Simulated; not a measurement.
**Nudged elastic band run: CH₂F₂OSi**

Input:

```yaml
crystal:
  periodic: [false, false, false]
  atoms:
    - { symbol: O, position_ang: [1.354015, 0.04826, 1.073218] }
    - { symbol: C, position_ang: [0.581444, -0.507692, 0.143656] }
    - { symbol: Si, position_ang: [-0.649549, 0.341458, -0.868891] }
    - { symbol: F, position_ang: [-1.720893, -0.663264, -1.556118] }
    - { symbol: F, position_ang: [-1.525214, 1.406003, -0.001543] }
    - { symbol: H, position_ang: [0.844184, 0.700213, 1.575007] }
    - { symbol: H, position_ang: [1.116014, -1.324988, -0.365329] }
basis:
  gaussian: { orbitals: def2-SVP }
hamiltonian:
  xc: pbe0
  dispersion: d4
neb:
  order_check: false
  images: 7
  f_tol: 0.05
  max_iterations: 60
  initial_path: idpp
  final_atoms:
    - { symbol: O, position_ang: [1.13714766, -0.43547807, 1.2248498] }
    - { symbol: C, position_ang: [0.78388002, -0.05642766, -0.00063465] }
    - { symbol: Si, position_ang: [-0.87364421, -0.15932821, -0.71109318] }
    - { symbol: F, position_ang: [-2.02025451, 0.28814737, 0.35624429] }
    - { symbol: F, position_ang: [-1.07671619, 0.78642032, -2.01252018] }
    - { symbol: H, position_ang: [0.44287728, -0.19378813, 1.85460324] }
    - { symbol: H, position_ang: [1.60671095, -0.22955561, -0.71144932] }
```

Run as:

```bash
$ dft run input.yaml --threads 1 --pin off --max-ram 2048MiB --backend cpu --events-out ev --progress --plain --runs-dir out
```

Output, in part (warnings, iteration lines, the closing report on the highest movable image, with atoms numbered from 0):

```
NEB end point (image 0): max|allowed force component| = 1.149e-2 eV/Å (the criterion of neb.relax_end_points is 1.000e-2)
NEB end point (image 8): max|allowed force component| = 6.476e-3 eV/Å (the criterion of neb.relax_end_points is 1.000e-2)
NEB iter   1: max|band force component| = 2.569e0 eV/Å  barrier→ = 2.1844 eV  barrier← = 2.1845 eV  Δτ_max = 0.1972 Å  (270 SCF iters)
NEB iter   2: max|band force component| = 1.722e0 eV/Å  barrier→ = 1.5366 eV  barrier← = 1.5366 eV  Δτ_max = 0.2000 Å  (232 SCF iters)
NEB iter   3: max|band force component| = 1.250e0 eV/Å  barrier→ = 1.1959 eV  barrier← = 1.1959 eV  Δτ_max = 0.2000 Å  (234 SCF iters)
NEB iter   4: max|band force component| = 1.226e0 eV/Å  barrier→ = 1.0944 eV  barrier← = 1.0944 eV  Δτ_max = 0.2000 Å  (230 SCF iters)
NEB iter   5: max|band force component| = 1.235e0 eV/Å  barrier→ = 0.9567 eV  barrier← = 0.9567 eV  Δτ_max = 0.1004 Å  (241 SCF iters)
NEB iter   6: max|band force component| = 8.256e-1 eV/Å  barrier→ = 0.7872 eV  barrier← = 0.7872 eV  Δτ_max = 0.1004 Å  (224 SCF iters)
NEB iter   7: max|band force component| = 8.395e-1 eV/Å  barrier→ = 0.6705 eV  barrier← = 0.6705 eV  Δτ_max = 0.0499 Å  (239 SCF iters)
NEB iter   8: max|band force component| = 3.355e-1 eV/Å  barrier→ = 0.6210 eV  barrier← = 0.6210 eV  CI = image 4  Δτ_max = 0.1007 Å  (230 SCF iters)
NEB iter   9: max|band force component| = 3.698e-1 eV/Å  barrier→ = 0.5801 eV  barrier← = 0.5802 eV  CI = image 4  Δτ_max = 0.0504 Å  (228 SCF iters)
NEB iter  10: max|band force component| = 2.619e-1 eV/Å  barrier→ = 0.5603 eV  barrier← = 0.5603 eV  CI = image 4  Δτ_max = 0.1016 Å  (218 SCF iters)
NEB iter  11: max|band force component| = 3.494e-1 eV/Å  barrier→ = 0.5457 eV  barrier← = 0.5457 eV  CI = image 4  Δτ_max = 0.0501 Å  (233 SCF iters)
NEB iter  12: max|band force component| = 2.214e-1 eV/Å  barrier→ = 0.5429 eV  barrier← = 0.5429 eV  CI = image 4  Δτ_max = 0.0503 Å  (220 SCF iters)
NEB iter  13: max|band force component| = 1.205e-1 eV/Å  barrier→ = 0.5424 eV  barrier← = 0.5424 eV  CI = image 4  Δτ_max = 0.0310 Å  (211 SCF iters)
NEB iter  14: max|band force component| = 5.295e-2 eV/Å  barrier→ = 0.5423 eV  barrier← = 0.5424 eV  CI = image 4  Δτ_max = 0.0064 Å  (198 SCF iters)
NEB iter  15: max|band force component| = 2.323e-2 eV/Å  barrier→ = 0.5423 eV  barrier← = 0.5423 eV  CI = image 4  Δτ_max = 0.0000 Å  (360 SCF iters)
Total energy: -16407.09543396 eV, -602.9496360693 hartree
Atom 0 at     0.655810    -0.396766     1.030782 Å, force    -0.000220    -0.001351    -0.000599 eV/Å
Atom 1 at     0.898505    -0.241167    -0.198445 Å, force    -0.000278     0.001703     0.000837 eV/Å
Atom 2 at    -0.782216     0.478178    -1.253127 Å, force    -0.001164     0.000247    -0.000467 eV/Å
Atom 3 at    -1.569779    -0.742627    -0.381548 Å, force    -0.000189    -0.000587    -0.000433 eV/Å
Atom 4 at    -0.857866     1.556596     0.051334 Å, force     0.001116    -0.000494    -0.000587 eV/Å
Atom 5 at    -0.290568    -0.130738     1.174373 Å, force     0.000693     0.000614     0.000950 eV/Å
Atom 6 at     1.946115    -0.523486    -0.423370 Å, force     0.000042    -0.000131     0.000298 eV/Å
Dipole moment:     0.705148    -0.275428     0.302631 e Å
```

It converged. A vibrational analysis at the climbing image gives one clearly imaginary mode, 250i cm⁻¹: a first-order saddle point.

Final band (atoms are numbered from 1 in the order of the input):

```json
{"image": "0", "path coordinate (Å)": "0.00", "energy (kcal/mol)": "0.0", "dihedral O1–C2–Si3–F4 (°)": "-162"}
{"image": "1", "path coordinate (Å)": "0.73", "energy (kcal/mol)": "0.7", "dihedral O1–C2–Si3–F4 (°)": "-138"}
{"image": "2", "path coordinate (Å)": "1.46", "energy (kcal/mol)": "4.5", "dihedral O1–C2–Si3–F4 (°)": "-105"}
{"image": "3", "path coordinate (Å)": "2.19", "energy (kcal/mol)": "8.8", "dihedral O1–C2–Si3–F4 (°)": "-70"}
{"image": "4", "path coordinate (Å)": "2.92", "energy (kcal/mol)": "12.5", "dihedral O1–C2–Si3–F4 (°)": "-47"}
{"image": "5", "path coordinate (Å)": "3.65", "energy (kcal/mol)": "8.8", "dihedral O1–C2–Si3–F4 (°)": "-25"}
{"image": "6", "path coordinate (Å)": "4.38", "energy (kcal/mol)": "4.6", "dihedral O1–C2–Si3–F4 (°)": "7"}
{"image": "7", "path coordinate (Å)": "5.11", "energy (kcal/mol)": "0.7", "dihedral O1–C2–Si3–F4 (°)": "29"}
{"image": "8", "path coordinate (Å)": "5.83", "energy (kcal/mol)": "0.0", "dihedral O1–C2–Si3–F4 (°)": "42"}
```

The run took 5.3 min on 1 thread of Arm Neoverse V1 (shared host), peak memory 0.16 GiB.
